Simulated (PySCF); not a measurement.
# Polarisability of [WH(CO)5]-

[WH(CO)5]-, C5HO5W (charge -1 and singlet state).
Geometry (PBE0-D3(BJ)/def2-SVP, Å), atoms numbered from 1 in this order:
```
atom  x, y, z in Å
W1     0.010   -0.005    0.120
H2    -0.007   -0.017    1.954
C3     0.016   -0.004   -1.900
O4     0.016   -0.009   -3.062
C5     2.053    0.004    0.281
O6     3.201    0.008    0.408
C7    -2.034   -0.015    0.260
O8    -3.183   -0.020    0.377
C9     0.002    2.032    0.327
O10   -0.003    3.174    0.498
C11    0.020   -2.044    0.313
O12    0.024   -3.187    0.475
```

Level: PBE0/def2-SVPD (PySCF), static field, nuclei fixed, core orbitals frozen in the response. The polarisability tensor in these axes (au):

```
x   154.32   0.02   0.25
y     0.02 153.82   0.26
z     0.25   0.26 125.19
```

Task: Give the principal values, the mean and the anisotropy Δα = √{½[(α1 − α2)² + (α2 − α3)² + (α1 − α3)²]}.

Result: Principal values 125.19, 153.82 and 154.32 au; mean 144.44 au = 21.40 Å³ = 23.82 × 10⁻⁴⁰ C²·m²/J; Δα = 28.88 au (20 % of the mean).

Task: In TDDFT the mean static polarisability is Σ f/ω² over all singlet excitations (ω in hartree). How much of it do the 10 lowest give? Their energies (eV) and oscillator strengths: 3.22, 0.0000; 3.28, 0.0000; 3.44, 0.0002; 3.48, 0.0059; 3.54, 0.0036; 3.55, 0.0034; 3.85, 0.0008; 3.87, 0.0011; 3.89, 0.0000; 4.21, 0.0000.

Result: They add up to 0.88 au, 0.6 % of the 144.44 au; the largest single term is 0.36 au, from the state at 3.48 eV. Terms in order: 0.00, 0.00, 0.01, 0.36, 0.21, 0.20, 0.04, 0.06, 0.00, 0.00 au. Higher excitations give the rest. The strengths listed sum to 0.015.

Task: Along which axes do the principal values lie, and how far do the nuclei extend along each?

Result: Largest value along (1.00, 0.04, 0.01), where the nuclei span 6.38 Å; middle along (-0.04, 1.00, 0.01), 6.36 Å; least along (-0.01, -0.01, 1.00), 5.02 Å. 

Task: Rayleigh depolarisation ratio (linearly polarised light, static tensor)?

Result: ρ = 3Δα²/(45ᾱ² + 4Δα²) = 2502.6/(938878 + 3336.7) = 0.00266.

Isolated species at its PBE0-D3(BJ)/def2-SVP geometry, gas phase. Atoms past krypton carry effective core potentials; spin–orbit coupling is left out. The geometry's basis has no diffuse functions.

The TDDFT PBE0/def2-SVPD run behind this (12 atoms in its input) took 95 s (wall time) on one thread of Arm Neoverse V1, with a peak memory of 1.1 GiB. The host was shared with other jobs.
